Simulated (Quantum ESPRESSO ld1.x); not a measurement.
Values are calculated unless marked as measured or tabulated.
All-electron atom: Po+ in [Hg] 6p3 (the NIST ground configuration). Code: ld1.x of Quantum ESPRESSO 7.5. Model: scalar-relativistic Kohn-Sham, LDA (Slater exchange, Perdew-Wang correlation), spin-polarised, spherical densities, point nucleus; open shells are filled with parallel spins first.

Radial electron density D(r) = 4 pi r^2 rho(r):

| r (bohr) | D(r) (e/bohr) | spin D(r) |
|---|---|---|
| 0.00318 | 59.89 | -0.000112 |
| 0.003702 | 69.66 | -0.0000552 |
| 0.00431 | 79.86 | 0.0000584 |
| 0.005018 | 90.05 | 0.000263 |
| 0.005841 | 99.64 | 0.000609 |
| 0.0068 | 107.9 | 0.00117 |
| 0.007916 | 114.1 | 0.00204 |
| 0.009216 | 117.6 | 0.00335 |
| 0.01073 | 118.0 | 0.00526 |
| 0.01249 | 115.6 | 0.00793 |
| 0.01454 | 111.2 | 0.0115 |
| 0.01693 | 106.7 | 0.0160 |
| 0.01971 | 104.5 | 0.0214 |
| 0.02294 | 106.9 | 0.0269 |
| 0.02671 | 115.2 | 0.0317 |
| 0.03109 | 128.8 | 0.0342 |
| 0.0362 | 144.3 | 0.0327 |
| 0.04214 | 156.6 | 0.0258 |
| 0.04905 | 160.4 | 0.0142 |
| 0.05711 | 153.8 | 0.00132 |
| 0.06648 | 140.3 | -0.00642 |
| 0.0774 | 128.4 | -0.00185 |
| 0.0901 | 126.7 | 0.0175 |
| 0.1049 | 136.3 | 0.0438 |
| 0.1221 | 148.5 | 0.0596 |
| 0.1422 | 149.6 | 0.0494 |
| 0.1655 | 133.0 | 0.0181 |
| 0.1927 | 107.0 | -0.00292 |
| 0.2243 | 89.00 | 0.0194 |
| 0.2611 | 89.03 | 0.0776 |
| 0.304 | 99.27 | 0.115 |
| 0.3539 | 102.3 | 0.0824 |
| 0.412 | 88.95 | 0.0126 |
| 0.4796 | 65.47 | 0.00631 |
| 0.5583 | 44.72 | 0.118 |
| 0.65 | 33.45 | 0.264 |
| 0.7567 | 29.14 | 0.289 |
| 0.8809 | 26.02 | 0.140 |
| 1.026 | 21.20 | -0.0345 |
| 1.194 | 15.43 | -0.00514 |
| 1.39 | 10.45 | 0.335 |
| 1.618 | 7.029 | 0.871 |
| 1.884 | 4.895 | 1.35 |
| 2.193 | 3.471 | 1.56 |
| 2.553 | 2.371 | 1.43 |
| 2.972 | 1.476 | 1.07 |
| 3.46 | 0.8009 | 0.652 |
| 4.028 | 0.3661 | 0.322 |
| 4.689 | 0.1364 | 0.126 |
| 5.459 | 0.04006 | 0.0383 |
| 6.355 | 0.008955 | 0.00875 |
| 7.398 | 0.001466 | 0.00145 |
| 8.612 | 0.0001680 | 0.000167 |

D(r) has 4 maxima, at r = 0.0101, 0.0479, 0.133, 0.340 bohr, and minima at 0.0199, 0.0852, 0.241 bohr, inside which lie 1.87, 10.94, 30.06 electrons.

Time and hardware: the run behind this took 1.4 s (wall time) on one thread (processor not recorded).
